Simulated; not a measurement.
Species: H2BO, charge 0, doublet. H2BO (SMILES [O]B, doublet).
B3LYP-D3(BJ)/def2-TZVP minimum from the program:
```xyz
4

B      0.0438    -0.0198     0.5998
H     -0.8593     0.3906     1.2918
H      1.0358    -0.4704     1.1249
O     -0.0495     0.0223    -0.6769
```
Charge 0, spin multiplicity 2.

Atomisation energy term by term, kcal/mol (programs: the program). Open shells are spin-unrestricted; no spin-orbit coupling. Cores are frozen in correlated methods. Rows without X2C or -DK are non-relativistic. CBS(X,Y): correlation extrapolated as X^-3, Hartree-Fock from the larger set (Q,5: extrapolated as (X+1)exp(-9√X)). A bracket is a step between two methods taken in the basis named. 'core' is core correlation in cc-pwCVTZ, 'X2C' scalar relativity in cc-pVTZ-DK, both at CCSD(T). For partners of very few electrons the exact lower level stands in for a higher one.

| term | basis | kcal/mol |
|---|---|---|
| Hartree-Fock | CBS(cc-pVQZ,cc-pV5Z) | 249.17 |
| CCSD correlation | CBS(cc-pVQZ,cc-pV5Z) | 69.80 |
| (T) | CBS(cc-pVQZ,cc-pV5Z) | 4.97 |
| CCSDT(Q) - CCSD(T) | cc-pVTZ | 0.76 |
| CCSDTQ - CCSDT(Q) | cc-pVDZ | -0.05 |
| core correlation | cc-pwCVTZ | 1.63 |
| scalar relativity | X2C, cc-pVTZ-DK | -0.21 |
| minus zero-point energy | B3LYP-D3(BJ)/def2-TZVP, harmonic | -12.55 |
| sum: D0 |  | 313.5 |

The step beyond CCSD(T) by other levels: CCSDTQ in cc-pVDZ 0.74; CCSDT(Q) in cc-pVDZ 0.78 kcal/mol.
